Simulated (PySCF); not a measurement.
Family: (BN)n rings. All species are isolated molecules in the gas phase. Each species was relaxed from one start; no search for lower structures was made at this level. Multiplicities of some members were assumed.

The numbers are results of PBE-D3(BJ)/def2-SVP // CAM-B3LYP-D3(BJ)/def2-SVP (PySCF), not measurements. Excitations are Tamm–Dancoff values on a coarser integration grid. The basis has no diffuse functions, so Rydberg states are missing or too high.

```json
[
 {"species": "cyclo-B5N5", "HOMO–LUMO gap (eV)": "5.82", "brightest of the four lowest singlets (TDA) (eV)": "–", "LUMO (eV)": "-1.30"},
 {"species": "cyclo-B6N6", "HOMO–LUMO gap (eV)": "4.27", "brightest of the four lowest singlets (TDA) (eV)": "–", "LUMO (eV)": "-2.22"},
 {"species": "cyclo-B8N8", "HOMO–LUMO gap (eV)": "?", "brightest of the four lowest singlets (TDA) (eV)": "5.20", "LUMO (eV)": "-2.33"},
 {"species": "cyclo-B10N10", "HOMO–LUMO gap (eV)": "4.03", "brightest of the four lowest singlets (TDA) (eV)": "4.80", "LUMO (eV)": "-2.38"},
 {"species": "cyclo-B11N11", "HOMO–LUMO gap (eV)": "?", "brightest of the four lowest singlets (TDA) (eV)": "4.59", "LUMO (eV)": "-2.16"},
 {"species": "cyclo-B12N12", "HOMO–LUMO gap (eV)": "?", "brightest of the four lowest singlets (TDA) (eV)": "?", "LUMO (eV)": "-2.39"}
]
```

Task: Complete the blanks.

Result: 
- cyclo-B8N8, HOMO–LUMO gap (eV): 4.11
- cyclo-B11N11, HOMO–LUMO gap (eV): 4.39
- cyclo-B12N12, HOMO–LUMO gap (eV): 3.99
- cyclo-B12N12, brightest of the four lowest singlets (TDA) (eV): 4.55
